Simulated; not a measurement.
Reactions of ClH₅Si₂, SMILES `[SiH3][SiH2]Cl`.

Program: an electronic-structure code. Geometries: PBE0-D4/def2-TZVP. ΔE: electronic, gas phase. CCSD(T)/CBS adds triple-zeta CCSD(T) − MP2 to the extrapolated MP2 energy (def2 sets, frozen cores). This one scheme is used for every species, atoms too. DFT in def2-TZVPP. No spin–orbit coupling; open shells (•) take unrestricted orbitals. Spin–orbit coupling would lower the free atoms: a little for Cl. def2 core potentials past Kr. Bonds to Sb are less sure, by a few kJ/mol each and by 10 to 20 or more in all where they break to atoms, as the def2 sets lack core-valence functions. Each species was taken in one conformer, which may not be the lowest.

| reaction | CCSD(T)/CBS(def2) (kJ/mol) |
| --- | --- |
| `[SiH3][SiH2]Cl` → H• + `[SiH2][SiH2]Cl`• | 394 |
| `[SiH3][SiH2]Cl` + `C[CH2][SbH2]` → `C[CH2][SbH][SiH3]` + `[SiH3]Cl` | ? |
| `[SiH3][SiH2]Cl` + `O[SiH2]OCS` → `O[SiH2]O[SiH2]Cl` + `[SiH3]CS` | -197 |
| `[SiH3][SiH2]Cl` → Cl• + `[SiH2][SiH3]`• | ? |
| `[SiH3][SiH2]Cl` + `CO[Si](C)(N)O` → `CO[SiH2][SiH2]Cl` + `C[SiH](N)O` | 39 |
| `[SiH3][SiH2]Cl` + `[AlH2][NH][SiH3]` → `[SiH3][NH][AlH][SiH2]Cl` + SiH₄ | -6 |
| `[SiH3][SiH2]Cl` + `FCS` → `FCS[SiH2]Cl` + SiH₄ | -61 |
| `[SiH3][SiH2]Cl` + `O[SiH2]S` → `[SiH3][SiH2]O[SiH2]S` + HCl | ? |
| `[SiH3][SiH2]Cl` + `CN[SiH2]Cl` → `CN([SiH2]Cl)[SiH2]Cl` + SiH₄ | -70 |
| `[SiH3][SiH2]Cl` + `OBS` → `OBS[SiH3]` + `[SiH3]Cl` | -51 |

Problem. Fill in the missing values. (Estimate.)

Solution. Computed: `[SiH3][SiH2]Cl` + `C[CH2][SbH2]` → `C[CH2][SbH][SiH3]` + `[SiH3]Cl`: -35.5 kJ/mol; `[SiH3][SiH2]Cl` → Cl• + `[SiH2][SiH3]`•: +454.1 kJ/mol; `[SiH3][SiH2]Cl` + `O[SiH2]S` → `[SiH3][SiH2]O[SiH2]S` + HCl: -6.2 kJ/mol.

Largest T1 diagnostic: 0.015, for `[SiH2][SiH3]`•.

Wall-clock times of runs on species here (2 to 15 atoms): PBE0-D4/def2-TZVPP single point (24 runs), 0.2 to 6 s each on 2 to 4 threads, plus one NVIDIA H100 GPU for 2 of the runs; PBE0-D4/def2-TZVP vibrational analysis (19 runs), 1.5 s to 4 min each on 2 to 4 threads. They ran on various AMD EPYC and Arm Neoverse processors (where recorded). Some hosts and some GPUs were shared with other jobs. The program was a development build.
